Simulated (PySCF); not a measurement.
Compound: C₃H₁₂GeSi.
SMILES with atom numbers: `[CH3:1][CH2:2][Ge@H:3]([CH3:4])[SiH3:5]` (hydrogens: H6, H7, H8 on C1; H9, H10 on C2; H11 on Ge3; H12, H13, H14 on C4; H15, H16, H17 on Si5)

Structure used (PBE0-D3(BJ)/def2-SVP), in Å, numbered top down from 1:
```xyz
17
C3H12GeSi angstrom
C      2.0103   -0.4320   -0.1675
C      1.1477   -0.5746    1.0801
Ge    -0.7719   -0.2833    0.7516
C     -1.4482   -1.6549   -0.4760
Si    -1.1150    1.8830   -0.1938
H      1.9497    0.5836   -0.5909
H      1.7013   -1.1312   -0.9609
H      3.0725   -0.6327    0.0458
H      1.4671    0.1341    1.8613
H      1.2532   -1.5823    1.5161
H     -1.5326   -0.3878    2.0951
H     -0.9403   -1.5812   -1.4487
H     -2.5288   -1.5357   -0.6396
H     -1.2667   -2.6579   -0.0616
H     -0.5374    2.9524    0.6804
H     -0.4490    1.9713   -1.5328
H     -2.5713    2.1698   -0.3867
```

Linear response at CAM-B3LYP/def2-SVPD (PySCF, frozen core in the response, non-relativistic). Relativistic effects, spin–orbit coupling among them, are left out although an element past zinc is present.

Static isotropic polarisability: 100.24 au (14.85 Å³), principal values 91.0, 100.0, 109.8 au.

Question: What is the polarisability at 1064 nm and at the sodium D line?

Answer: 101.27 au at 1064 nm (+1.0 %), 103.72 au at 589.3 nm (+3.5 %). The rise at 589.3 nm is 3.37 times that at 1064 nm; a pure ω² law gives 3.26. The lowest singlet lies at 175 nm, shorter than both wavelengths.

Question: What is the isotropic C6 coefficient between two such molecules, C6 = (3/π)∫α(iω)² dω?

Answer: 3559 au (Eh·bohr⁶) by a ten-point quadrature over imaginary frequencies, which is 2130 eV·Å⁶ or 205 J·nm⁶/mol.

Question: Which effective excitation energy ω̄ makes London's formula C6 = (3/4)α²ω̄ exact here?

Answer: ω̄ = 4·C6/(3α²) = 0.472 Eh = 12.9 eV. A one-pole form α(ω) = α/(1 − ω²/ω̄²) fitted to the 1064 nm value gives 11.5 eV. London's choice of the ionisation energy (9.56 eV, ΔSCF at the same level) gives C6 = 2650 au, 26 % too low.

Question: How many electrons N does the Slater–Kirkwood formula C6 = (3/4)·√N·α^(3/2) need to give this C6?

Answer: N = (4·C6/3)²/α³ = 22.4; the species has 76 electrons in all.

Question: What n − 1 at the D line would an ideal gas of it have at 273.15 K and 1 atm (2.6868 × 10¹⁹ cm⁻³), by n − 1 = 2π·N·α′?

Answer: 25.95 × 10⁻⁴, a formal value whether or not that pressure can be reached.

Question: What molar refraction at the D line follows from R = (4π/3)·N_A·α′, with α′ the polarisability volume?

Answer: α′ = 15.37 Å³ gives R = 38.77 cm³/mol, for isolated, non-vibrating species.

One conformer stands for the species.

Run times: of two timed runs behind this (TDDFT CAM-B3LYP/def2-SVPD; inputs of 17 atoms), the shorter took 66 s of wall time and the longer 1.9 min, on one thread (processor not recorded).
